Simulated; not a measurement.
Pa V, 87 electrons, occupied as [Xe] 4f14 5d10 5f3 6p6 (not the ground configuration). All-electron calculation, Dirac Kohn-Sham, LDA (Slater exchange, Perdew-Zunger correlation), spin-unpolarised, spherical densities, finite nucleus; open shells fill j = l - 1/2 first; Fermi nuclear charge, rms radius 5.6995 fm. Program: a radial shooting solver on a logarithmic mesh with Libxc functionals.

Unscreened Slater integrals over Kohn-Sham orbitals (eV). Large and small components are both included. Empty in this configuration: 6s1/2.

| integral | value |
|---|---|
| F0(5f5/2,5f5/2) | 17.623 |
| F2(5f5/2,5f5/2) | 8.7992 |
| F4(5f5/2,5f5/2) | 5.7233 |
| F0(5f5/2,6p3/2) | 14.754 |
| F2(5f5/2,6p3/2) | 6.8397 |
| G2(5f5/2,6p3/2) | 4.7494 |
| G4(5f5/2,6p3/2) | 3.5062 |
| F0(5f5/2,6p1/2) | 15.896 |
| G2(5f5/2,6p1/2) | 6.0107 |
| F0(5f5/2,5d5/2) | 20.793 |
| F2(5f5/2,5d5/2) | 9.6993 |
| F4(5f5/2,5d5/2) | 6.1787 |
| G1(5f5/2,5d5/2) | 11.355 |
| G3(5f5/2,5d5/2) | 6.9857 |
| G5(5f5/2,5d5/2) | 4.9694 |
| F0(5f5/2,6s1/2) | 16.862 |
| G3(5f5/2,6s1/2) | 5.7299 |
| F0(6p3/2,6p3/2) | 13.349 |
| F2(6p3/2,6p3/2) | 7.3600 |
| F0(6p3/2,6p1/2) | 14.039 |
| G2(6p3/2,6p1/2) | 7.3409 |
| F0(6p3/2,5d5/2) | 16.197 |
| F2(6p3/2,5d5/2) | 5.4684 |
| G1(6p3/2,5d5/2) | 1.6174 |
| G3(6p3/2,5d5/2) | 1.5611 |
| F0(6p3/2,6s1/2) | 14.570 |
| G1(6p3/2,6s1/2) | 8.7921 |
| F0(6p1/2,6p1/2) | 14.912 |
| F0(6p1/2,5d5/2) | 17.788 |
| G3(6p1/2,5d5/2) | 2.3666 |
| F0(6p1/2,6s1/2) | 15.602 |
| G1(6p1/2,6s1/2) | 10.752 |
| F0(5d5/2,5d5/2) | 26.602 |
| F2(5d5/2,5d5/2) | 14.092 |
| F4(5d5/2,5d5/2) | 9.5845 |
| F0(5d5/2,6s1/2) | 19.221 |
| G2(5d5/2,6s1/2) | 3.5936 |
| F0(6s1/2,6s1/2) | 16.436 |

The calculation behind this took 0.25 s of wall time on one thread (processor not recorded).
